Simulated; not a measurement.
Values are calculated unless marked as measured or tabulated.
Ce4+, 54 electrons, occupied as [Xe] (the NIST ground configuration). Code: a radial shooting solver on a logarithmic mesh with Libxc functionals. Model: Dirac Kohn-Sham, PBE, spin-unpolarised, spherical densities, finite nucleus; Fermi nuclear charge, rms radius 4.8771 fm.

Spin-orbit splittings of the eigenvalues, e(l+1/2) - e(l-1/2), with zeta = 2 splitting/(2l+1) and mean radii in bohr:

| shell | occ. | splitting (eV) | zeta (eV) | <r> j=l-1/2 | <r> j=l+1/2 |
|---|---|---|---|---|---|
| 2p | 6 | 446.5 | 297.7 | 0.08795 | 0.09416 |
| 3p | 6 | 87.73 | 58.49 | 0.2681 | 0.2802 |
| 3d | 10 | 18.83 | 7.532 | 0.2514 | 0.2552 |
| 4p | 6 | 19.05 | 12.70 | 0.6533 | 0.6800 |
| 4d | 10 | 3.373 | 1.349 | 0.7315 | 0.7408 |
| 5p | 6 | 3.232 | 2.155 | 1.599 | 1.662 |

Run time: the run behind this needed 0.13 s of wall time on one thread (processor not recorded).
